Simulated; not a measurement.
The dubnium ion Db36+, 69 electrons, occupied as [Kr] 4d10 4f14 5s2 5p(1/2: 2, 3/2: 3) 5d(3/2: 2, 5/2: 0) (not the ground configuration). All-electron calculation, Dirac Kohn-Sham, PBE, spin-unpolarised, spherical densities, finite nucleus; Fermi nuclear charge, rms radius 5.96 fm (estimated from 0.836 A^(1/3) + 0.57 fm). Program: a radial shooting solver on a logarithmic mesh with Libxc functionals.

Spin-orbit splittings of the eigenvalues, e(l+1/2) - e(l-1/2), with zeta = 2 splitting/(2l+1) and mean radii in bohr:

shell  occ.  splitting (eV)  zeta (eV)  <r> j=l-1/2  <r> j=l+1/2
2p        6            7573       5049      0.03592      0.04809
3p        6            1809       1206       0.1110       0.1326
3d       10           333.5      133.4       0.1134       0.1195
4p        6           511.2      340.8       0.2511       0.2903
4d       10           89.02      35.61       0.2818       0.2924
4f       14           26.03      7.436       0.2709       0.2758
5p        5           166.4      110.9       0.4937       0.5528
5d        2           28.99      11.60       0.5675       0.5825

Run time: the calculation behind this took 0.15 s of wall time on one thread (processor not recorded).
